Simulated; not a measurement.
Reactions of `B[CH](Cl)[GaH2]`.

Computed with an electronic-structure code on PBE0-D4/def2-TZVP structures; ΔE is electronic, products minus reactants. CCSD(T)/CBS is the MP2 limit (def2-TZVPP, def2-QZVPP) plus CCSD(T) − MP2 in def2-TZVPP, frozen cores. This one scheme is used for every species. DFT in def2-TZVPP. Elements past krypton have def2 core potentials. For As, Ga, Ge, Sb, Se outer-core shells are correlated without core-valence functions, which leaves a few kJ/mol of doubt a bond. Scalar relativity is left out up to krypton. One conformer a species, not always the lowest. Close contacts that the SMILES don't draw, and that count in the energies: Ga···Cl 2.52 Å in `B[CH](Cl)[GaH2]`; Cl···B 2.15 Å in `BC(F)Cl`; Ga···S 2.53 Å in `S[PH][GaH2]`.

```csv
reaction,HF/CBS(def2) (eV),ωB97M-V (eV),MP2/CBS(def2) (eV),PBE-D4 (eV),CCSD(T)/CBS(def2) (eV)
`B[CH](Cl)[GaH2]` + `C=CF` → `C=[C](F)[GaH2]` + `BCCl`,0.06,0.44,0.52,0.56,0.47
`B[CH](Cl)[GaH2]` + `FC[SiH2][SiH3]` → `[SiH3][SiH2][CH2][GaH2]` + `BC(F)Cl`,-0.06,-0.04,-0.04,-0.07,-0.02
`B[CH](Cl)[GaH2]` + `PS` → `S[PH][GaH2]` + `BCCl`,-0.33,-0.20,-0.21,-0.21,-0.22
`B[CH](Cl)[GaH2]` + `C1[CH2][GeH2][CH2]1` → `[GaH2][CH]1C[CH2][GeH2]1` + `BCCl`,0.14,0.43,0.40,0.53,0.39
`B[CH](Cl)[GaH2]` + `[AsH3]` → `[GaH2][AsH2]` + `BCCl`,-0.66,-0.23,-0.19,-0.15,-0.20
`B[CH](Cl)[GaH2]` + SiH₄ → `BC([SiH3])Cl` + `[GaH3]`,0.08,0.35,0.46,0.47,0.44
`B[CH](Cl)[GaH2]` + `[F][SbH][SeH]` → `[GaH2][SbH][SeH]` + `BC(F)Cl`,0.75,0.85,1.00,0.80,0.95
`B[CH](Cl)[GaH2]` + `C[SiH](O)F` → `C[SiH](O)[GaH2]` + `BC(F)Cl`,2.85,2.80,3.11,2.54,2.95
```

Largest T1 diagnostic: 0.014, for `S[PH][GaH2]`.

Wall-clock times of runs on species here (4 to 14 atoms): PBE-D4/def2-TZVPP single point (20 runs), 0.35 to 12 s each on 2 to 4 threads, plus one NVIDIA H100 GPU for one of the runs; PBE0-D4/def2-TZVP vibrational analysis (17 runs), 4.7 s to 4.6 min each on 2 to 4 threads, plus one NVIDIA H100 GPU for one of the runs. They ran on various AMD EPYC, Arm Neoverse and Intel Xeon processors (where recorded). Some hosts and some GPUs were shared with other jobs. The program was a development build.
